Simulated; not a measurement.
Task: These are the eigenvalues of the occupied orbitals of an atom or ion with whole-number occupations (hartree). Calculated with a radial shooting solver on a logarithmic mesh with Libxc functionals: scalar-relativistic Kohn-Sham, exchange-only LDA, spin-polarised, spherical densities, finite nucleus; Fermi nuclear charge, rms radius of each element as measured or else 0.836 A^(1/3) + 0.57 fm.

1s up: -7411.703
1s down: -7411.702
2s up: -1522.655
2s down: -1522.655
2p up: -1129.264
2p down: -1129.264
3s up: -410.0187
3s down: -410.0184
3p up: -305.3648
3p down: -305.3645
3d up: -244.1186
3d down: -244.1183
4s up: -118.2696
4s down: -118.2692
4p up: -84.43602
4p down: -84.43560
4d up: -61.17142
4d down: -61.17100
4f up: -39.88511
4f down: -39.88471
5s up: -31.37884
5s down: -31.37817
5p up: -20.02891
5p down: -20.02818
5d up: -11.49157
5d down: -11.49061
6s up: -6.09479
6s down: -6.09298
5f up: -3.72840
5f down: -3.72714
6p up: -2.96908
6p down: -2.96663
6d up: -0.73790
6d down: -0.72529
7p up: -0.16866
7p down: -0.11747

Which element is it, and in what charge state? The configuration may be excited. Open shells, if any, are filled with parallel spins first.

Result: Z = 114, flerovium, charge 0: Fl in [Rn] 5f14 6d10 7p4. The list shows which subshells hold electrons but not how many an open one holds; the 1s level, -7411.7 hartree, gives Z - s = 121.8 by -(Z - s)^2/2, which with screening and relativity narrows Z to a few neighbours, and the depths of the outer levels then fix element, charge and occupations together.

Time and hardware: the calculation behind this took 0.4 s on one thread (processor not recorded).
